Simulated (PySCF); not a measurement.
H₈N₂Si₃, SMILES N[SiH]1[SiH2]N[SiH2]1. Atoms are numbered in the order given.

```xyz
13

N      2.3435     0.0273     1.0419
Si     1.0728    -0.4269    -0.0538
Si    -1.0716    -0.8770     0.8396
N     -1.6927     0.2980    -0.3155
Si    -0.3754     1.0917    -1.1826
H      2.1558     0.7159     1.7648
H      3.2904     0.1308     0.6882
H      1.6309    -1.4795    -0.9529
H     -1.6665    -2.2411     0.6726
H     -1.2838    -0.4993     2.2752
H     -2.6794     0.5056    -0.4507
H     -0.2307     2.5490    -0.8563
H     -0.5344     1.0131    -2.6711
```
Charge 0, spin multiplicity 1.

Geometry optimised at B3LYP-D3(BJ)/def2-SVP. This is a generated structure with no PubChem entry under its InChIKey; it may be hypothetical. One conformer was computed; it need not be the lowest.

Computed with PBE/def2-TZVP run with PySCF.

ESP charges are fitted to the potential on shells at 1.4 to 2.0 van der Waals radii. Atomic charges (e):

| atom | Mulliken | Löwdin | IAO | meta-Löwdin | ESP fit |
|---|---|---|---|---|---|
| N1 | -0.58 | -0.27 | -0.82 | -0.70 | -0.94 |
| Si2 | 0.20 | 0.03 | 0.46 | 0.37 | 0.37 |
| Si3 | 0.18 | 0.08 | 0.54 | 0.43 | ? |
| N4 | -0.45 | -0.20 | -0.89 | -0.74 | -0.54 |
| Si5 | 0.16 | 0.07 | 0.51 | 0.40 | ? |
| H6 | 0.23 | 0.16 | 0.27 | 0.24 | ? |
| H7 | 0.23 | 0.16 | 0.27 | 0.24 | ? |
| H8 | -0.01 | -0.02 | -0.09 | -0.07 | ? |
| H9 | -0.04 | -0.04 | -0.12 | -0.09 | -0.08 |
| H10 | -0.04 | -0.04 | -0.13 | -0.10 | -0.06 |
| H11 | 0.20 | 0.16 | 0.26 | 0.23 | ? |
| H12 | -0.04 | -0.04 | -0.13 | -0.10 | -0.04 |
| H13 | -0.04 | -0.04 | -0.12 | -0.10 | -0.04 |

Fill in the missing entries. (An estimate is asked for; the answer gives what the named calculation found.)


- Si3, ESP fit: 0.21
- Si5, ESP fit: 0.06
- H6, ESP fit: 0.38
- H7, ESP fit: 0.38
- H8, ESP fit: -0.06
- H11, ESP fit: 0.35

Give the Mayer and Wiberg (Löwdin basis) orders of the bonds. (The exact figures need the calculation; the answer reports its results.)


| bond | Mayer | Wiberg |
|---|---|---|
| N1–Si2 | 1.16 | 1.56 |
| Si2–Si3 | 0.91 | 1.03 |
| Si3–N4 | 1.14 | 1.41 |
| Si2–Si5 | 0.87 | 1.03 |
| N4–Si5 | 1.13 | 1.39 |
| N1–H6 | 0.92 | 0.95 |
| N1–H7 | 0.91 | 0.95 |
| Si2–H8 | 0.92 | 0.90 |
| Si3–H9 | 0.91 | 0.94 |
| Si3–H10 | 0.90 | 0.94 |
| N4–H11 | 0.89 | 0.91 |
| Si5–H12 | 0.90 | 0.94 |
| Si5–H13 | 0.90 | 0.94 |
